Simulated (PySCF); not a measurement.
Species: W(SMe2)(CO)5, C₇H₆O₅SW (singlet state).
Geometry (PBE0-D3(BJ)/def2-SVP, Å), atoms numbered from 1 in this order:
```
atom  x, y, z in Å
W1     0.535   -0.027   -1.113
S2     0.364   -0.006    1.464
C3    -0.761   -1.337    1.943
C4    -0.646    1.418    1.930
H5    -1.710   -1.261    1.395
H6    -0.935   -1.300    3.028
H7    -0.267   -2.283    1.686
H8    -1.595    1.420    1.376
H9    -0.829    1.401    3.014
H10   -0.071    2.317    1.672
C11    0.677   -0.048   -3.109
O12    0.750   -0.063   -4.257
C13    2.595   -0.056   -0.964
O14    3.738   -0.070   -0.903
C15   -1.515    0.002   -1.226
O16   -2.663    0.015   -1.267
C17    0.574    2.031   -1.151
O18    0.595    3.177   -1.181
C19    0.517   -2.086   -1.113
O20    0.510   -3.232   -1.124
```

The closed-shell ground state was solved at several levels (PySCF, density fitting, gas phase). Atoms past krypton carry effective core potentials; spin–orbit coupling is left out.

| level | basis functions | total energy (Eh) | HOMO (eV) | LUMO (eV) | gap (eV) | dipole (D) |
| --- | --- | --- | --- | --- | --- | --- |
| CAM-B3LYP/def2-SVPD | 365 | -1110.9894 | -7.34 | -0.98 | 6.36 | 5.82 |
| KT2/pcSseg-1 (def2-TZVP on W) | 298 | -1125.6055 | -5.57 | -2.73 | 2.84 | 5.61 |

Q: What might PBE0/pcSseg-1 (def2-TZVP on W) (298 basis functions) give for the same quantities?

A: Total energy -1110.9782 Eh, HOMO -6.30 eV, LUMO -1.91 eV, gap 4.39 eV, dipole 5.76 D.

Q: Over all these levels, which gives the widest orbital gap and which the narrowest?

A: CAM-B3LYP/def2-SVPD (range-separated hybrid) has the widest, 6.36 eV, and KT2/pcSseg-1 (def2-TZVP on W) (GGA) the narrowest, 2.84 eV. Functional and basis both differ between the two, so the spread mixes both effects.

Q: How far do the dipole and the HOMO energy spread over the levels?

A: The dipole runs from 5.61 to 5.82 D (mean 5.73 D) and the HOMO from -7.34 to -5.57 eV.

Wall time of the runs with 20 atoms in the input: KT2/pcSseg-1 W:def2-TZVP NMR shielding, 48 s; PBE0/pcSseg-1 W:def2-TZVP NMR shielding, 56 s; TDDFT CAM-B3LYP/def2-SVPD, 1.7 min. They ran on 2 threads of AMD EPYC 9R45. Each time covers all that its run computed. The hosts were shared, so the times are rough.
